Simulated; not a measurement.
Values are calculated unless marked as measured or tabulated.
Species: Cf LXXXIII. Configuration: [Ne] 3s2 3p4.

Code: a radial shooting solver on a logarithmic mesh with Libxc functionals. Model: scalar-relativistic Kohn-Sham, PBE, spin-polarised, spherical densities, finite nucleus; open shells are filled with parallel spins first (spin-orbit coupling, left out, can overturn this in heavy ions); Fermi nuclear charge, rms radius 5.84 fm (estimated from 0.836 A^(1/3) + 0.57 fm).

Energy parts (hartree):
| part | energy |
|---|---|
| total | -23843.4526 |
| kinetic | 30418.7369 |
| electron-nucleus | -55868.7531 |
| Hartree | 1849.9597 |
| exchange-correlation | -243.3962 |

Orbitals (lengths in bohr, moments of r in powers of bohr; <r^-3> diverges for s and p1/2):
| orbital | occ. | eigenvalue (hartree) | <r> | <r^-3> | <1/r> | <r^4> |
|---|---|---|---|---|---|---|
| 1s up | 1 | -5268.131 | 0.01239 | - | 138.0 | 1.387e-07 |
| 1s down | 1 | -5267.733 | 0.01239 | - | 138.0 | 1.386e-07 |
| 2s up | 1 | -1233.652 | 0.05157 | - | 32.87 | 0.00001764 |
| 2s down | 1 | -1233.379 | 0.05156 | - | 32.87 | 0.00001762 |
| 2p up | 3 | -1054.317 | 0.04878 | 63750 | 26.45 | 0.00001685 |
| 2p down | 3 | -1053.929 | 0.04878 | 63730 | 26.45 | 0.00001684 |
| 3s up | 1 | -490.7194 | 0.1267 | - | 12.84 | 0.0004987 |
| 3s down | 1 | -489.5921 | 0.1268 | - | 12.84 | 0.0004998 |
| 3p up | 3 | -439.4635 | 0.1295 | 18550 | 11.05 | 0.0005756 |
| 3p down | 1 | -438.3504 | 0.1296 | 18540 | 11.04 | 0.0005774 |

The highest occupied level is 3p down at -11928.1 eV. Summed over all electrons, <r^2> = 0.1388 bohr^2, which gives a Langevin (diamagnetic) susceptibility term of -0.11 x 10^-6 cm^3/mol. For comparison, the ionisation energy in NIST's Atomic Spectra Database is 11650 eV (theoretical). In exact Kohn-Sham theory the highest level is minus the ionisation energy, but local and semilocal functionals leave it too shallow, through self-interaction and a potential that decays too fast; potentials with the right tail come closer. Spin moment in Bohr magnetons: 2. The spin density at the nucleus is -346.8 e/bohr^3 (1s -587.1, 2s 152.6, 3s 87.8). The electron density at the nucleus is 1.144e+07 e/bohr^3 (large components only). The density falls to 0.001 e/bohr^3 at r = 0.42 bohr.

Run time: the run behind this took 0.12 s (wall time) on one thread (processor not recorded).
